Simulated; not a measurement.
Au10+, 69 electrons, occupied as [Kr] 4d10 4f14 5s2 5p5 5d2 (not the ground configuration). Calculated with a radial shooting solver on a logarithmic mesh with Libxc functionals: scalar-relativistic Kohn-Sham, r2SCAN, spin-polarised, spherical densities, finite nucleus; open shells are filled with parallel spins first (spin-orbit coupling, left out, can overturn this in heavy ions); meta-GGA in the generalised Kohn-Sham scheme; Fermi nuclear charge, rms radius 5.4371 fm.

Unscreened Slater integrals over Kohn-Sham orbitals (eV). They are taken over the spin-up orbitals.

integral    value
F0(5d,5d)  20.918
F2(5d,5d)  11.293
F4(5d,5d)  7.7274
F0(5d,5p)  22.468
F2(5d,5p)  11.866
G1(5d,5p)  14.652
G3(5d,5p)  9.2845
F0(5d,4f)  26.187
F2(5d,4f)  7.2678
F4(5d,4f)  3.6000
G1(5d,4f)  2.4199
G3(5d,4f)  2.3878
G5(5d,4f)  1.9447
F0(5d,5s)  23.304
G2(5d,5s)  10.329
F0(5p,5p)  24.576
F2(5p,5p)  13.421
F0(5p,4f)  29.943
F2(5p,4f)  9.6799
G2(5p,4f)  3.6159
G4(5p,4f)  3.1186
F0(5p,5s)  25.788
G1(5p,5s)  17.468
F0(4f,4f)  50.510
F2(4f,4f)  25.227
F4(4f,4f)  16.095
F6(4f,4f)  11.659
F0(4f,5s)  32.618
G3(4f,5s)  4.4573
F0(5s,5s)  27.285

Derived for the open shells (J is the average intra-shell exchange parameter used in DFT+U). 5p: J = F2/5 = 2.684 eV. 5d: Racah B = F2/49 - 5 F4/441 = 0.1429 eV, C = 35 F4/441 = 0.6133 eV, C/B = 4.29, F4/F2 = 0.684, J = (F2 + F4)/14 = 1.359 eV.

The calculation behind this took 0.18 s of wall time on one thread (processor not recorded).
